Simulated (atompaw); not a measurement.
## carbon: PAW (atompaw) pseudisation with PBEsol, scalar-relativistic reference atom.

atompaw 4.2.0.5 input, output lines left out:

```
C 6
GGA-PBESOL scalarrelativistic loggrid 1500 logderivrange -4 5 226
2 2 0 0 0 0
2 1 1
0 0 0
c
v
v
1
1.45 1.40 1.00 1.35
y
-1.1
n
y
-0.35
n
custom polynom gramschmidtortho sinc
2 -0.5 troulliermartins
1.30
1.30
1.45
1.45
```

All-electron outer shells of the reference configuration (PBEsol, scalar-relativistic, ld1.x):

```csv
shell,level (eV),outermost node (bohr),outermost maximum (bohr)
2s,-25.62,0.38,1.17
2p,-16.91,–,1.11
```

Problem. Does the generator finish with these settings?

Solution. Yes, a potential is produced.

Problem. Estimate the cutoffs (Ry, on a coarse ladder) from which the occupation-weighted sum of valence levels, in a spherical-Bessel basis at the reference potential, stays within 10 and 1 mRy of its value at 400 Ry.

Solution. 25 Ry and 35 Ry.

Problem. What does a ghost test show?

Solution. No extra level below or beside the all-electron valence levels (s, p, d, f tested).

Problem. Is the overlap operator S = 1 + Σ q|β⟩⟨β| positive definite (Bessel basis up to 400 Ry)?

Solution. Yes: its lowest eigenvalue is 0.17 (s channel).

The atompaw run behind this took 0.52 s of wall time on one thread (processor not recorded).
